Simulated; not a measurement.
Energy difference R1 → P1 + P2, each structure at its B3LYP-D3(BJ)/def2-TZVP stationary point, reached from a drawn start (curvature not checked).
R1, H7NO4Si (SMILES N[Si](O)(O)O.O) (charge 0, multiplicity 1):
```xyz
13

N      1.1178    -0.1003    -0.8056
Si    -0.5445     0.3627    -0.6350
O     -0.6154     1.5263     0.5152
O     -1.1301     0.9699    -2.0310
O     -1.3941    -0.9838    -0.2511
H      1.3082    -0.8644    -1.4406
H      1.7766     0.6479    -0.9774
H     -0.3511     1.2260     1.3936
H     -2.0477     1.2538    -2.0460
H     -1.1569    -1.3675     0.6021
O      0.6466    -0.7941     1.9492
H      1.2332    -1.1766     2.6080
H      1.1573    -0.6999     1.1186
```
P1: H4O4Si (SMILES O[Si](O)(O)O), charge 0, multiplicity 1.
P2: NH3 (SMILES N), charge 0, multiplicity 1.

P less R. No zero-point or thermal terms. One arrangement of each flexible species, with no search for the lowest. No counterpoise correction.

Correlated levels freeze the cores.

Codes used: unnamed code (Gaussian basis) for Hartree–Fock, density functionals and correlated methods. Each number belongs to the level named beside it.

Total energies in hartree:

```tsv
structure	PBE/def2-TZVPPD	PBE0/def2-TZVPPD	CCSD(T)/aug-cc-pV(D+d)Z
R1	-649.214038	-649.245699	-648.365971
P1	-592.704680	-592.732783	-591.939368
P2	-56.512626	-56.517238	-56.425256
```

Work out the reaction energy at each level in kcal/mol (1 hartree = 627.50947 kcal/mol), and say how far PBE/def2-TZVPPD lies from CCSD(T)/aug-cc-pV(D+d)Z.


- PBE/def2-TZVPPD: (-592.704680) + (-56.512626) − (-649.214038) = -0.003268 hartree = -2.05 kcal/mol
- PBE0/def2-TZVPPD: (-592.732783) + (-56.517238) − (-649.245699) = -0.004322 hartree = -2.71 kcal/mol
- CCSD(T)/aug-cc-pV(D+d)Z: (-591.939368) + (-56.425256) − (-648.365971) = 0.001347 hartree = 0.85 kcal/mol
PBE/def2-TZVPPD less CCSD(T)/aug-cc-pV(D+d)Z: -2.90 kcal/mol, and the two differ in sign. CCSD(T)/aug-cc-pV(D+d)Z is the level counted from, the highest shown, and no exact or measured value.

The program is a code for electronic structure.
